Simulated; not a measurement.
Np XII, 82 electrons, occupied as [Hg] 6p2. All-electron calculation, scalar-relativistic Kohn-Sham, SCAN, spin-polarised, spherical densities, finite nucleus; open shells are filled with parallel spins first (spin-orbit coupling, left out, can overturn this in heavy ions); meta-GGA in the generalised Kohn-Sham scheme; Fermi nuclear charge, rms radius 5.7436 fm. Program: a radial shooting solver on a logarithmic mesh with Libxc functionals.

X-ray form factor f0, the Fourier transform of the density (f0(0) = 82):

| sin(theta)/lambda (1/angstrom) | f0 (electrons) |
|---|---|
| 0.05 | 81.533 |
| 0.1 | 80.177 |
| 0.15 | 78.054 |
| 0.2 | 75.344 |
| 0.25 | 72.244 |
| 0.3 | 68.944 |
| 0.4 | 62.329 |
| 0.5 | 56.253 |
| 0.6 | 50.933 |
| 0.8 | 42.349 |
| 1 | 35.858 |
| 1.25 | 29.634 |
| 1.5 | 24.703 |
| 2 | 17.900 |

Cost: the calculation behind this took 0.37 s on one thread (processor not recorded).
